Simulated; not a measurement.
Q: The mean radii <r> (bohr) of the occupied orbitals of an atom or ion are listed with their occupations. Method: Dirac Kohn-Sham, LDA (Slater exchange, Perdew-Wang correlation), spin-unpolarised, spherical densities, finite nucleus; Fermi nuclear charge, rms radius of each element as measured or else 0.836 A^(1/3) + 0.57 fm; computed with a radial shooting solver on a logarithmic mesh with Libxc functionals.

orbital  occ.      <r>
1s1/2       2  0.01367
2s1/2       2  0.05659
2p1/2       2  0.04578
2p3/2       4  0.05600
3s1/2       2   0.1473
3p1/2       2   0.1383
3p3/2       4   0.1567
3d3/2       4   0.1351
3d5/2       6   0.1405
4s1/2       2   0.3204
4p1/2       2   0.3184
4p3/2       4   0.3551
4d3/2       4   0.3518
4d5/2       6   0.3628
4f5/2       6   0.3521
4f7/2       8   0.3575
5s1/2       2   0.6678
5p1/2       2   0.6945
5p3/2       4   0.7742
5d3/2       4   0.8685
5d5/2       6   0.8969
6s1/2       2    1.475
6p1/2       2    1.652
6p3/2       4    1.898
7s1/2       2    4.057
5f5/2       3    1.490
6d3/2       1    3.175

Name the element and its charge. Open shells, if any, fill j = l - 1/2 first.

A: Z = 92, uranium, charge 0: U in [Rn] 5f3 6d1 7s2. The 1s radius gives Z: for a bare nucleus <r> = (2 gamma + 1)/(2Z) with gamma = sqrt(1 - (Z/c)^2), 0.01349 bohr for Z = 92, and screening makes it slightly larger (0.01367 here). The occupations add up to 92, and the charge is Z minus that.

The run behind this took 0.23 s of wall time on one thread (processor not recorded).
